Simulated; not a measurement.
Q: The table gives one normalised radial function P(r) = r R(r) of Pa3+ in [Rn] 5f2 (r in bohr). Calculated with a radial shooting solver on a logarithmic mesh with Libxc functionals: scalar-relativistic Kohn-Sham, BLYP, spin-unpolarised, spherical densities, finite nucleus; Fermi nuclear charge, rms radius 5.6995 fm.

r,P
0.001547,0.0829
0.002402,0.1040
0.003729,0.1221
0.005791,0.1272
0.008991,0.1022
0.01396,0.0286
0.02168,-0.0912
0.03366,-0.1882
0.05226,-0.1169
0.08115,0.1567
0.127,0.2356
0.1972,-0.2113
0.3062,-0.2720
0.4754,0.4539
0.7382,0.1911
1.146,-0.8572
1.78,-0.7990
2.763,-0.2132
4.291,-0.0147

Which n and l does it have? It may be an empty orbital.

A: n = 6, l = 0: the number of nodes gives n - l - 1 = 5, the rise at small r (about r^(l+1), flatter next to the nucleus through relativity) gives l, and the extent must fit the shell. The curve is that of 6s. 6s: eigenvalue -67.629 eV, 5 radial nodes at r = 0.0157, 0.0644, 0.165, 0.365, 0.797 bohr, <r> = 1.50 bohr, 90 % of the charge inside 2.13 bohr.

Run time: the run behind this took 0.14 s of wall time on one thread (processor not recorded).
